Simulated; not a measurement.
Reactions of C3H10BN (`CCB(C)N`).

Gas-phase electronic energies from the program, PBE0-D4/def2-TZVP geometries. CCSD(T)/CBS adds triple-zeta CCSD(T) − MP2 to the extrapolated MP2 energy (def2 sets, frozen cores). This one scheme is used for every species. Triplets are unrestricted, without spin–orbit coupling. def2 core potentials past Kr. For Te outer-core shells are correlated without core-valence functions, which leaves a few kJ/mol of doubt a bond. One conformer a species, not always the lowest.

```
                                     reaction  CCSD/CBS(def2) (kJ/mol)
          `CCB(C)N` + `CBO` → `CBOCC` + `CBN`                       69
                        `CCB(C)N` → `CNB(C)C`                       26
              `CCB(C)N` + H₂ → `CB(C)N` + CH₄                      -82
     `CCB(C)N` + H₂Te → `CB(N)[TeH]` + ethane                      -59
`CCB(C)N` + `CCC(C)=O` → `CCCC(=O)CC` + `CBN`                       36
      `CCB(C)N` + SiH₄ → `CCB(C)[SiH3]` + NH₃                      154
            `CCB(C)N` + H₂S → `CCB(C)S` + NH₃                       38
          `CCB(C)N` + PH₃ → `CB(N)P` + ethane                      -18
          `CCB(C)N` + H–F → `CB(N)F` + ethane                     -145
     `CCB(C)N` → `[CH2]` (triplet) + `CB(C)N`                      413
```

(1) Give the CCSD(T)/CBS values in the same order. (Estimate.)

Largest T1 diagnostic: 0.013, for PH₃.

Answers

(1) The calculation gave: 70, 26, -79, -61, 35, 152, 35, -19, -141, 425 kJ/mol.

Wall times of runs on species here (2 to 19 atoms): PBE0-D4/def2-TZVP relaxation (23 runs), 0.15 s to 2.1 min each on 2 to 4 threads, plus one NVIDIA H100 GPU for one of the runs; PBE0-D4/def2-TZVP vibrational analysis (20 runs), 0.15 s to 5 min each on 2 to 4 threads. They ran on various AMD EPYC, Arm Neoverse and Intel Xeon processors (where recorded). Some hosts and some GPUs were shared, so the times are rough. The program was a development build.
